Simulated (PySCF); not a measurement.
C₅H₁₂Si.
Cartesian coordinates in Å at the PBE0-D3(BJ)/def2-SVP level; atoms count from 1:
```xyz
18
C5H12Si angstrom
C     -3.5159   -0.3236    0.8840
C     -2.5667   -0.6394    0.0020
C     -1.4508    0.2582   -0.4285
C     -0.0655   -0.3219   -0.1386
C      1.0744    0.5831   -0.5996
Si     2.7975   -0.0793   -0.2128
H     -3.5449    0.6600    1.3649
H     -4.3018   -1.0324    1.1575
H     -2.5782   -1.6403   -0.4504
H     -1.5514    1.2408    0.0633
H     -1.5314    0.4455   -1.5156
H      0.0184   -0.5170    0.9447
H      0.0217   -1.3092   -0.6266
H      1.0101    0.7560   -1.6886
H      0.9835    1.5799   -0.1321
H      3.0142   -1.4018   -0.8799
H      2.9666   -0.2685    1.2623
H      3.8474    0.8719   -0.6931
```

Method: PBE0-D3(BJ)/def2-SVP geometry optimisation, gas phase in PySCF.

Take the most abundant isotopes and a rigid rotor. The values belong to one conformer with, in the numbering `[CH2:1]=[CH:2][CH2:3][CH2:4][CH2:5][SiH3:6]`, C1–C2–C3–C4 121°, C2–C3–C4–C5 179°, C3–C4–C5–Si6 178°.

(1) Give the principal moments of inertia and the rotational constants in cm⁻¹.

(2) Classify the top.

(3) What does the inertial defect say?

(4) Give the other two planar moments, Paa and Pbb, and the rms extents of the mass along the axes.

(5) Which lines would a microwave search look for?

(6) Estimate the classical rotational partition function at 10 K, 100 K and 500 K.

Results:

(1) Ia = 44.84, Ib = 589.83, Ic = 601.35 u·Å²; 505379 MHz·u·Å²/I gives 11271, 856.8 and 840.4 MHz, that is A = 0.37595, B = 0.02858, C = 0.02803 cm⁻¹.

(2) A near-prolate asymmetric top. Ray's parameter κ = (2B − A − C)/(A − C) = -0.997; −1 is the prolate and +1 the oblate limit.

(3) Not planar: Δ = Ic − Ia − Ib = -33.32 u·Å². For a rigid frame Δ = −2 Σ m c², so Σ m c² = 16.66 u·Å² lies off the ab plane: 11.78 from hydrogen and 4.88 from heavier atoms. The atom farthest from that plane is 1.43 Å away.

(4) Paa = Σ m a² = (Ib + Ic − Ia)/2 = 573.17 and Pbb = Σ m b² = (Ia + Ic − Ib)/2 = 28.18 u·Å². With the mass M = 100.07 u, the rms extents √(P/M) along a, b and c are 2.39, 0.53, 0.41 Å.

(5) The dipole components are |μa| = 0.41 D, |μb| = 0.49 D, |μc| = 0.07 D. Intensities carry the squares of the components, which stand as 0.68 : 1.00 : 0.02 (a : b : c). Some lines, for components of 0.1 D or more:

```json
{"type": "a", "branch": "R", "J(Ka,Kc)": "2(0,2) ← 1(0,1)", "MHz": "3394", "lower level (cm⁻¹)": "0.057"}
{"type": "a", "branch": "R", "J(Ka,Kc)": "2(1,1) ← 1(1,0)", "MHz": "3411", "lower level (cm⁻¹)": "0.405"}
{"type": "a", "branch": "R", "J(Ka,Kc)": "3(1,3) ← 2(1,2)", "MHz": "5067", "lower level (cm⁻¹)": "0.517"}
{"type": "a", "branch": "R", "J(Ka,Kc)": "3(0,3) ← 2(0,2)", "MHz": "5092", "lower level (cm⁻¹)": "0.170"}
{"type": "a", "branch": "R", "J(Ka,Kc)": "3(2,1) ← 2(2,0)", "MHz": "5092", "lower level (cm⁻¹)": "1.560"}
{"type": "b", "branch": "Q", "J(Ka,Kc)": "1(1,0) ← 1(0,1)", "MHz": "10430", "lower level (cm⁻¹)": "0.057"}
{"type": "b", "branch": "Q", "J(Ka,Kc)": "3(1,2) ← 3(0,3)", "MHz": "10471", "lower level (cm⁻¹)": "0.340"}
{"type": "b", "branch": "R", "J(Ka,Kc)": "2(1,2) ← 1(0,1)", "MHz": "13792", "lower level (cm⁻¹)": "0.057"}
{"type": "b", "branch": "Q", "J(Ka,Kc)": "3(2,1) ← 3(1,2)", "MHz": "31217", "lower level (cm⁻¹)": "0.689"}
{"type": "b", "branch": "Q", "J(Ka,Kc)": "2(2,0) ← 2(1,1)", "MHz": "31241", "lower level (cm⁻¹)": "0.518"}
{"type": "b", "branch": "R", "J(Ka,Kc)": "2(2,1) ← 1(1,0)", "MHz": "34652", "lower level (cm⁻¹)": "0.405"}
{"type": "b", "branch": "R", "J(Ka,Kc)": "3(2,1) ← 2(1,2)", "MHz": "36382", "lower level (cm⁻¹)": "0.517"}
{"type": "b", "branch": "Q", "J(Ka,Kc)": "3(3,0) ← 3(2,1)", "MHz": "52110", "lower level (cm⁻¹)": "1.730"}
{"type": "b", "branch": "Q", "J(Ka,Kc)": "3(3,1) ← 3(2,2)", "MHz": "52110", "lower level (cm⁻¹)": "1.730"}
{"type": "b", "branch": "R", "J(Ka,Kc)": "3(3,1) ← 2(2,0)", "MHz": "57201", "lower level (cm⁻¹)": "1.560"}
```

(6) Point group C1, symmetry number σ = 1; q = (√π/σ)·√((kT/h)³/(ABC)), k/h = 20836.6 MHz/K: 1870 at 10 K, 59200 at 100 K, 662000 at 500 K.

Not checked by PBE0-D3(BJ)/def2-SVP frequencies. Zero-point vibration and centrifugal distortion are left out. A rigid rotor knows nothing of internal rotation, which can split or shift real lines.

Time and hardware: the PBE0-D3(BJ)/def2-SVP geometry optimisation behind this (18 atoms in its input) took 46 s on one thread of Intel Xeon Platinum 8488C, with a peak memory of 0.59 GiB. The host was shared with other jobs.
